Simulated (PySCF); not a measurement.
**Correlation energy of Rn (radon, neutral)**

[Xe] 4f14 5d10 6s2 6p5 6d1, one real determinant (an excited configuration). All numbers are calculated (PySCF 2.14, the spin-free X2C one-electron Hamiltonian (Gaussian nucleus), in aug-cc-pwCVTZ-DK3 (11s10p8d5f1g, 125 functions)). Frozen: [Kr] 4d10 4f14; 26 electrons correlated.

MP2 pair energies summed by pair of shells (mhartree):

| pair | energy | share (%) |
| --- | --- | --- |
| 5d-5d | -288.79 | 35.9 |
| 5d-6p | -125.32 | 15.6 |
| 5p-5d | -106.96 | 13.3 |
| 5d-6s | -63.79 | 7.9 |
| 6p-6p | -62.55 | 7.8 |
| 6s-6p | -34.56 | 4.3 |
| 5p-5p | -30.41 | 3.8 |
| 5s-5d | -19.68 | 2.4 |
| 6p-6d | -14.55 | 1.8 |
| 5p-6p | -13.93 | 1.7 |
| 5s-5p | -13.70 | 1.7 |
| 5p-6s | -11.33 | 1.4 |
| 6s-6s | -6.35 | 0.8 |
| 5d-6d | -4.95 | 0.6 |
| 5s-5s | -2.61 | 0.3 |
| 6s-6d | -2.57 | 0.3 |
| 5s-6p | -1.55 | 0.2 |
| 5s-6s | -1.25 | 0.2 |
| 5p-6d | -0.37 | 0.0 |
| 5s-6d | -0.06 | 0.0 |

Total MP2 correlation energy: -805.28 mhartree.

Same-spin part -286.66 and opposite-spin part -518.62 mhartree; SCS-MP2 scales them by 1/3 and 6/5 to -717.90 mhartree.

The reference is one real determinant that mixes LS terms of this configuration.
